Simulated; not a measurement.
All-electron atom: Sr V in [Ne] 3s2 3p5 3d10 4s2 4p5 (not the ground configuration).

Method: scalar-relativistic Kohn-Sham, PBE, spin-polarised, spherical densities, finite nucleus; open shells are filled with parallel spins first (spin-orbit coupling, left out, can overturn this in heavy ions); Fermi nuclear charge, rms radius 4.224 fm; computed with a radial shooting solver on a logarithmic mesh with Libxc functionals.

Energy parts (eV):
| part | energy |
|---|---|
| total | -86155.488 |
| kinetic | 88357.569 |
| electron-nucleus | -205486.882 |
| Hartree | 33763.601 |
| exchange-correlation | -2789.777 |

Orbitals (lengths in bohr, moments of r in powers of bohr):
orbital  occ.  eigenvalue (eV)      <r>
1s up       1        -16012.74  0.03916
1s down     1        -16011.64  0.03916
2s up       1        -2228.378   0.1724
2s down     1        -2227.699   0.1724
2p up       3        -1988.722   0.1503
2p down     3        -1987.609   0.1503
3s up       1        -398.6399   0.4877
3s down     1        -396.3301   0.4881
3p up       3        -320.8738   0.4923
3p down     2        -318.5650   0.4929
3d up       5        -192.5400   0.4857
3d down     5        -190.5140   0.4861
4s up       1         -88.7097    1.263
4s down     1         -87.2836    1.266
4p up       3         -68.4129    1.394
4p down     2         -67.0643    1.401

The highest occupied level is 4p down at -67.064 eV. Summed over all electrons, <r^2> = 19.75 bohr^2, which gives a Langevin (diamagnetic) susceptibility term of -15.6 x 10^-6 cm^3/mol.

The run behind this took 0.15 s of wall time on one thread (processor not recorded).
